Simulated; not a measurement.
`[CH3][AlH][B](C)F` + `ClC[TeH]` → `[CH3][AlH][TeH]` + `CB(F)CCl`  (redistribution)

Calculated with an electronic-structure code (gas phase, PBE0-D4/def2-TZVP geometries, no zero-point term in ΔE). CBS: MP2 limit from def2 TZ/QZ plus the TZ coupled-cluster correction, frozen cores. Functionals use def2-TZVPP. B3LYP here is the variant with VWN-RPA as its local correlation; programs differ in this. Elements past krypton have def2 core potentials. For Te outer-core shells are correlated without core-valence functions, which leaves a few kJ/mol of doubt a bond. One conformer a species, not always the lowest.

```
            species  B3LYP energy (Eh)
`[CH3][AlH][B](C)F`         -447.71530
         `ClC[TeH]`         -768.25441
  `[CH3][AlH][TeH]`         -551.74399
         `CB(F)CCl`         -664.30994
```

(1) Work out ΔE.

Largest T1 diagnostic among the species: 0.012.

## Answers

(1) ΔE = (-551.74399) + (-664.30994) − (-447.71530) − (-768.25441) = -0.08422 Eh = -221.1 kJ/mol. CCSD(T)/CBS gives -225.1 kJ/mol.

In def2-TZVPP, CCSD(T) changes the Hartree–Fock value by +13.7 kJ/mol (the triples alone add +1.5 kJ/mol) and MP2 changes it by +5.6 kJ/mol. From PBE to PBE0 (25 % exact exchange), in def2-TZVPP and without D4, ΔE moves by −10.8 kJ/mol.

Wall times of runs on species here (6 to 12 atoms): PBE0-D4/def2-TZVPP single point (4 runs), 2.1 to 3.1 s each; CCSD(T)/def2-TZVPP single point (4 runs), 51 s to 2.4 min each. They ran on 2 to 4 threads of Arm Neoverse V1 or Arm Neoverse V2. The hosts were shared with other jobs. The program was a development build.
